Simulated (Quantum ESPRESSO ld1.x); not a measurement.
ld1.x (Quantum ESPRESSO 7.5) input

```
 &input
    zed=101.0,
    iswitch=1,
    rel=2,
    dft='RXC-VWN',
    config='[Kr] 4d10 4f14 5s2 5p1 6s0 5d0',
    rel_dist='energy',
    lsmall=.true.,
    prefix='ld1',
    max_out_wfc=37,
    file_charge='ld1.rho',
 /
```

Command: `OMP_NUM_THREADS=1 ld1.x < ld1.in > ld1.out`

Output (excerpt):

```
     Program LD1 v.7.5 starts

     --------------------------- All-electron run ----------------------------

     dirac relativistic calculation

     atomic number is101.00
     dft =RXC-VWN   lsd =0 sic =0 latt =0  beta=0.20 tr2=1.0E-14
     Exchange-correlation= RXC-VWN
                           (   3   2   0   0   0   0   0)
     mesh =2153 r(mesh) =  99.57185 a.u. xmin = -8.00 dx = 0.00800
     1 Ry =  13.60569312 eV, c = 137.03599908

     n l j   nl                  e(Ry)          e(Ha)          e(eV)
     Spin orbit split results
     1 0 0.5 1S 1( 2.00)    -10754.9206     -5377.4603   -146328.1498
     2 0 0.5 2S 1( 2.00)     -2161.7919     -1080.8959    -29412.6769
     2 1 0.5 2P 1( 2.00)     -2092.7357     -1046.3679    -28473.1200
     2 1 1.5 2P 1( 4.00)     -1646.8371      -823.4185    -22406.3599
     3 0 0.5 3S 1( 2.00)      -630.0963      -315.0482     -8572.8975
     3 1 0.5 3P 1( 2.00)      -599.1587      -299.5793     -8151.9690
     3 1 1.5 3P 1( 4.00)      -493.2870      -246.6435     -6711.5117
     4 0 0.5 4S 1( 2.00)      -233.5040      -116.7520     -3176.9840
     4 1 0.5 4P 1( 2.00)      -219.2203      -109.6102     -2982.6442
     4 1 1.5 4P 1( 4.00)      -189.5180       -94.7590     -2578.5235
     3 2 1.5 3D 1( 4.00)      -447.0659      -223.5329     -6082.6413
     3 2 2.5 3D 1( 6.00)      -426.7223      -213.3612     -5805.8530
     4 2 1.5 4D 1( 4.00)      -167.6423       -83.8212     -2280.8901
     4 2 2.5 4D 1( 6.00)      -162.2734       -81.1367     -2207.8417
     4 3 2.5 4F 1( 6.00)      -133.4793       -66.7397     -1816.0787
     4 3 3.5 4F 1( 8.00)      -131.9224       -65.9612     -1794.8958
     5 0 0.5 5S 1( 2.00)      -115.1462       -57.5731     -1566.6441
     5 1 0.5 5P 1( 1.00)      -108.7690       -54.3845     -1479.8778
     5 1 1.5 5P 1( 0.00)       -98.6611       -49.3306     -1342.3532
     6 0 0.5 6S 1( 0.00)       -69.2185       -34.6093      -941.7657
     5 2 1.5 5D 1( 0.00)       -88.9457       -44.4728     -1210.1676
     5 2 2.5 5D 1( 0.00)       -87.0827       -43.5413     -1184.8199
     Averaged results
     1 0     1S 1( 2.00)    -10754.9206     -5377.4603   -146328.1498
     2 0     2S 1( 2.00)     -2161.7919     -1080.8959    -29412.6769
     2 1     2P 1( 6.00)     -1795.4700      -897.7350    -24428.6133
     3 0     3S 1( 2.00)      -630.0963      -315.0482     -8572.8975
     3 1     3P 1( 6.00)      -528.5776      -264.2888     -7191.6641
     4 0     4S 1( 2.00)      -233.5040      -116.7520     -3176.9840
     4 1     4P 1( 6.00)      -199.4188       -99.7094     -2713.2304
     3 2     3D 1(10.00)      -434.8597      -217.4299     -5916.5683
     4 2     4D 1(10.00)      -164.4210       -82.2105     -2237.0611
     4 3     4F 1(14.00)      -132.5897       -66.2948     -1803.9742
     5 0     5S 1( 2.00)      -115.1462       -57.5731     -1566.6441
     5 1     5P 1( 1.00)      -102.0304       -51.0152     -1388.1947
     6 0     6S 1( 0.00)       -69.2185       -34.6093      -941.7657
     5 2     5D 1( 0.00)       -87.8279       -43.9139     -1194.9589

     final scf error:  1.6E-15 reached in  31 iterations

     Etot =  -70052.286098 Ry,  -35026.143049 Ha, -953109.907213 eV

     Ekin =   91461.205382 Ry,   45730.602691 Ha, 1244393.093087 eV
     Encl = -180060.806129 Ry,  -90030.403065 Ha,-2449852.071672 eV
     Eh   =   19355.537113 Ry,    9677.768557 Ha,  263345.498194 eV
     Exc  =    -808.222464 Ry,    -404.111232 Ha,  -10996.426822 eV

     normalization and overlap integrals

     s(1S/1S) =  1.000000  <r> =   0.0118  <r2> =    0.0002  r(max) =   0.0068
     s(2S/2S) =  1.000000  <r> =   0.0488  <r2> =    0.0029  r(max) =   0.0418
     s(2P/2P) =  1.000000  <r> =   0.0390  <r2> =    0.0020  r(max) =   0.0299
     s(2P/2P) =  1.000000  <r> =   0.0505  <r2> =    0.0031  r(max) =   0.0392
     s(3S/3S) =  1.000000  <r> =   0.1275  <r2> =    0.0188  r(max) =   0.1192
     s(3P/3P) =  1.000000  <r> =   0.1191  <r2> =    0.0167  r(max) =   0.1100
     s(3P/3P) =  1.000000  <r> =   0.1395  <r2> =    0.0226  r(max) =   0.1291
     s(4S/4S) =  1.000000  <r> =   0.2724  <r2> =    0.0839  r(max) =   0.2631
     s(4P/4P) =  1.000000  <r> =   0.2690  <r2> =    0.0825  r(max) =   0.2569
     s(4P/4P) =  1.000000  <r> =   0.3061  <r2> =    0.1063  r(max) =   0.2943
     s(3D/3D) =  1.000000  <r> =   0.1194  <r2> =    0.0167  r(max) =   0.0992
     s(3D/3D) =  1.000000  <r> =   0.1253  <r2> =    0.0183  r(max) =   0.1040
     s(4D/4D) =  1.000000  <r> =   0.2976  <r2> =    0.1018  r(max) =   0.2805
     s(4D/4D) =  1.000000  <r> =   0.3078  <r2> =    0.1087  r(max) =   0.2896
     s(4F/4F) =  1.000000  <r> =   0.2861  <r2> =    0.0942  r(max) =   0.2390
     s(4F/4F) =  1.000000  <r> =   0.2908  <r2> =    0.0972  r(max) =   0.2429
     s(5S/5S) =  1.000000  <r> =   0.5139  <r2> =    0.2946  r(max) =   0.5111
     s(5P/5P) =  1.000000  <r> =   0.5207  <r2> =    0.3036  r(max) =   0.5194
     s(5P/5P) =  1.000000  <r> =   0.5732  <r2> =    0.3675  r(max) =   0.5763
     s(6S/6S) =  1.000000  <r> =   0.8360  <r2> =    0.7782  r(max) =   0.8736
     s(5D/5D) =  1.000000  <r> =   0.5861  <r2> =    0.3870  r(max) =   0.5856
     s(5D/5D) =  1.000000  <r> =   0.5995  <r2> =    0.4047  r(max) =   0.5998

     ------------------------ End of All-electron run ------------------------
```

Run on one thread of a shared host, so times are rough (Intel(R) Xeon(R) Processor @ 2.60GHz): 0.74 s of CPU time, 0.78 s wall, 31 iterations on 2153 mesh points.
